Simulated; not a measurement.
Results of a calculation; reference values are marked as such.
Ionisation ladder of polonium, from Po VI to Po VIII. Each ion is in the ground configuration listed by NIST, and IE = E(next ion) - E(this ion). Code: a radial shooting solver on a logarithmic mesh with Libxc functionals. Model: non-relativistic Kohn-Sham, SCAN, spin-polarised, spherical densities, point nucleus; open shells are filled with parallel spins first (spin-orbit coupling, left out, can overturn this in heavy ions); meta-GGA in the generalised Kohn-Sham scheme; relativity is left out, which matters for an element this heavy.

species       configuration  E (hartree)  IE, Delta-SCF (eV)  -e(HOMO) (eV)     HOMO  <r> HOMO (bohr)  IE, NIST (eV)    kind  error (eV)
Po VI    [Xe] 4f14 5d10 6s1  -20676.6766              64.034         59.598    6s up             2.01             69  theory      -5.066
Po VII       [Xe] 4f14 5d10  -20674.3234              112.66         103.61       5d             1.12            108  theory        +4.7
Po VIII       [Xe] 4f14 5d9  -20670.1834              131.11         121.80  5d down             1.10            125  theory        +6.1

Reference values: NIST Atomic Spectra Database (exp. = measured, semi-emp. = semi-empirical, theory = theoretical value adopted there). Errors are taken from the NIST values before rounding. The ionisation energy per charge of the ion left behind rises most, in proportion, at Po VII ([Xe] 4f14 5d10), from 10.672 to 16.094 eV. Relativity is left out here, which matters for elements this heavy. Open shells are spherical and high-spin; term and fine-structure splittings are not resolved.

Run times: 4 timed runs behind this took 0.27 to 0.46 s of wall time each, on one thread (processor not recorded).
